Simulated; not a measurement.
## Reading a saddle point

A first-order saddle point of Si$_{2}$H$_{6}$Cl$_{2}$O, closed shell, PBE0-D4/def2-TZVP, with one imaginary mode of 1271i cm⁻¹:

```
atom    x (Å)    y (Å)    z (Å)
 Si1  -0.3414  -1.2262  -0.6634
  H2   1.2505  -1.6006  -0.3566
 Cl3   0.0459  -1.3953  -2.6865
 Cl4  -0.8967  -2.9389   0.3516
  H5  -1.6612  -0.5586  -0.7313
  H6   1.2125  -0.5937   0.1246
  O7   0.3834   0.1709   0.2565
 Si8   0.0657   1.7274   0.8158
  H9   0.9788   2.6590   0.1175
 H10  -1.3501   2.0100   0.4975
 H11   0.3125   1.7460   2.2743
```

Computed with an electronic-structure code (basis: def2-TZVPP and def2-QZVPP); correlated methods freeze the cores. Extrapolation: Hartree–Fock as exp(−7.88 √X), correlation as X^−2.97.

Q: Which contacts change along the imaginary mode, and what lies on either side? (A judgement: the text doesn't fix the answer.)

A: The calculation gives: The step is SiH₂Cl₂ ([Cl][SiH2][Cl]) + SiH₄O ([OH][SiH3]) → Si₂H₄Cl₂O ([SiH3][O][SiH]([Cl])[Cl]) + H₂, with the molecules in contact on both sides. Shortening one way: Si1–O7, H2–H6; lengthening the same way: Si1–H2, H6–O7.
```csv
pair,one side (Å),saddle (Å),other side (Å)
Si1–O7,2.98,1.82,1.61
H2–H6,2.90,1.12,0.75
Si1–H2,1.47,1.66,3.69
H6–O7,0.96,1.14,3.90
```

Q: Which side is lower, and how far does the saddle lie above each? (To be estimated.)

A: Computed: The side with Si1–O7, H2–H6 short is lower by 99.5 kJ/mol; the saddle lies 252.4 kJ/mol above it and 152.9 kJ/mol above the other (CCSD(T) at an estimated basis limit (MP2 extrapolated from triple and quadruple zeta, plus CCSD(T) − MP2 in triple zeta); electronic energies).

The T1 diagnostic stays at or below 0.011.

Labels in which every atom is bracketed show which atoms are joined, not bond orders.

For scale, one of the runs: CCSD(T)/def2-TZVPP, 283 basis functions (an equivalent command: `dft run in.yaml --threads 8`). Hardware: 8 CPU threads, shared host. Wall time 2.7 min; peak host memory 7.5 GiB.
